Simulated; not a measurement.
A set of 12 reactions (ligand exchange), with CCSD(T)/CBS values in kJ/mol:

```json
{"reaction": "`BO[SiH]([SiH3])Cl` + NH₃ → `BN` + `O[SiH]([SiH3])Cl`", "ΔE": "-10.4"}
{"reaction": "`[F][GaH][SiH3]` + HBr → `[F][GaH][Br]` + SiH₄", "ΔE": "-111.5"}
{"reaction": "`[CH3][Al]([SiH3])[Cl]` + `OPS` → `OP([SiH3])S` + `[CH3][AlH][Cl]`", "ΔE": "-1.0"}
{"reaction": "`F[SiH2][SiH](F)S` + NH₃ → `N[SiH](F)S` + `F[SiH3]`", "ΔE": "-86.6"}
{"reaction": "`O[SiH2]/C=C/[SiH3]` + `O[SiH3]` → `[SiH3]O[SiH3]` + `C=C[SiH2]O`", "ΔE": "-104.7"}
{"reaction": "`NBF` + `OC(F)(F)F` → `FBOC(F)(F)F` + NH₃", "ΔE": "3.4"}
{"reaction": "`C=[C](F)[GeH2][CH3]` + `O=CO` → `[CH3][GeH2][O]C=O` + `C=CF`", "ΔE": "-57.7"}
{"reaction": "`FB[O][GeH3]` + `OC(O)O` → `OC(O)[O][GeH3]` + `OBF`", "ΔE": "-2.4"}
{"reaction": "`[AlH2][NH]C#C[SiH3]` + `NC[SiH2]N` → `NC[SiH2][NH][AlH2]` + `NC#C[SiH3]`", "ΔE": "4.4"}
{"reaction": "`CO[SiH2][SiH2]Cl` + `BN[SiH3]` → `BN([SiH3])[SiH2]Cl` + `CO[SiH3]`", "ΔE": "-61.0"}
{"reaction": "`B[Si](C)(F)[SiH3]` + `N[SiH]([SiH3])S` → `BN[SiH]([SiH3])S` + `C[SiH](F)[SiH3]`", "ΔE": "-167.5"}
{"reaction": "`C=C([SiH3])[SiH2]O` + `CB(C)N` → `CB(C)N[SiH3]` + `C=C[SiH2]O`", "ΔE": "-34.4"}
```

Isolated molecules relaxed with PBE0-D4/def2-TZVP; ΔE leaves out vibrations. CBS: MP2 limit from def2 TZ/QZ plus the TZ coupled-cluster correction, frozen cores. This one scheme is used for every species. Functionals use def2-TZVPP. B3LYP here is the variant with VWN-RPA as its local correlation; programs differ in this. For Br, Ga, Ge outer-core shells are correlated without core-valence functions, which leaves a few kJ/mol of doubt a bond. Scalar relativity is left out up to krypton. One conformer a species, not always the lowest.

Question: Give the mean, mean absolute and largest difference (level minus CCSD(T)/CBS, kJ/mol) for: PBE-D4, r2SCAN-D4, PBE0-D4, B3LYP-D4, B2PLYP, PBE, r2SCAN, PBE0, HF/def2-TZVPP, MP2/def2-TZVPP, SCS-MP2/def2-TZVPP, CCSD/def2-TZVPP, HF/CBS(def2), MP2/CBS(def2). (An estimate is asked.)

Answer: Computed: 
```json
{"level": "PBE-D4", "mean": "8.3", "mean absolute": "10.0", "largest": "23.1"}
{"level": "r2SCAN-D4", "mean": "1.6", "mean absolute": "2.9", "largest": "8.0"}
{"level": "PBE0-D4", "mean": "5.3", "mean absolute": "6.5", "largest": "15.2"}
{"level": "B3LYP-D4", "mean": "0.8", "mean absolute": "2.3", "largest": "5.2"}
{"level": "B2PLYP", "mean": "-1.1", "mean absolute": "2.8", "largest": "-4.6"}
{"level": "PBE", "mean": "8.8", "mean absolute": "10.8", "largest": "26.8"}
{"level": "r2SCAN", "mean": "1.6", "mean absolute": "3.0", "largest": "9.1"}
{"level": "PBE0", "mean": "5.6", "mean absolute": "7.2", "largest": "19.5"}
{"level": "HF/def2-TZVPP", "mean": "-7.2", "mean absolute": "9.9", "largest": "-26.1"}
{"level": "MP2/def2-TZVPP", "mean": "-3.6", "mean absolute": "4.2", "largest": "-10.6"}
{"level": "SCS-MP2/def2-TZVPP", "mean": "-4.0", "mean absolute": "4.6", "largest": "-10.9"}
{"level": "CCSD/def2-TZVPP", "mean": "-1.1", "mean absolute": "2.1", "largest": "-4.8"}
{"level": "HF/CBS(def2)", "mean": "-7.7", "mean absolute": "10.9", "largest": "-25.8"}
{"level": "MP2/CBS(def2)", "mean": "-3.1", "mean absolute": "3.7", "largest": "-9.1"}
```

The largest T1 diagnostic in the set is 0.016, for `O=CO` (customary mark 0.02).

CCSD(T)/CBS is a level of theory with its own doubt, and the functionals carry their triple-zeta basis error, so these figures describe this set and don't rank the functionals.

Wall times of runs on species here (2 to 15 atoms): PBE-D4/def2-TZVPP single point (45 runs), 0.45 to 5.5 s each; PBE0-D4/def2-TZVPP single point (45 runs), 0.45 to 6 s each; B3LYP-D4/def2-TZVPP single point (45 runs), 0.55 to 9 s each; PBE0-D4/def2-TZVP relaxation (45 runs), 2 s to 3.1 min each; CCSD(T)/def2-TZVPP single point (45 runs), 0.89 s to 16 min each; PBE0-D4/def2-TZVP vibrational analysis (37 runs), 3.5 s to 4.8 min each. They ran on 2 to 4 threads of various AMD EPYC, Arm Neoverse and Intel Xeon processors (where recorded). Some hosts were shared, so the times are rough. The program was a development build.
